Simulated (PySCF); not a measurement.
Isomers of C10H12O, from PySCF, PBE0-D3(BJ)/def2-SVP geometry optimisation, gas phase. One conformer each, no zero-point energy, no frequencies.

Question: Which is lower in electronic energy at this level?
A. `[CH3:1][O:2][c:3]1[c:4]([CH3:5])[cH:6][cH:7][c:8]2[c:9]1[CH2:10][CH2:11]2` with C1–O2–C3–C4 -179°: A = 1493, B = 1187, C = 672.7 MHz, dipole 1.67 D
B. `[CH3:1][CH2:2][CH2:3][C:4](=[O:5])[c:6]1[cH:7][cH:8][cH:9][cH:10][cH:11]1` with C1–C2–C3–C4 180°, C2–C3–C4–O5 0°, C3–C4–C6–C7 -179°: A = 2903, B = 547.1, C = 464.3 MHz, dipole 2.72 D

Answer: B. That is `CCCC(=O)c1ccccc1`, 28.7 kcal/mol below the other.

```csv
SMILES,mapped SMILES,E (Eh),relative (kcal/mol),relative (kJ/mol),dipole (D)
CCCC(=O)c1ccccc1,[CH3:1][CH2:2][CH2:3][C:4](=[O:5])[c:6]1[cH:7][cH:8][cH:9][cH:10][cH:11]1,-462.66493,0.0,0.0,2.72
COc1c(C)ccc2c1CC2,[CH3:1][O:2][c:3]1[c:4]([CH3:5])[cH:6][cH:7][c:8]2[c:9]1[CH2:10][CH2:11]2,-462.61916,28.7,120.2,1.67
```

As drawn, the lower has a C=O bond, which the higher lacks; the higher has a four-membered ring, which the lower lacks.

Time and hardware: of two timed runs behind this (PBE0-D3(BJ)/def2-SVP geometry optimisation; inputs of 23 atoms), the shorter took 2.3 min of wall time and the longer 3.6 min, on one thread of Intel Xeon Platinum 8488C (where recorded). Some hosts were shared, so the times are rough.
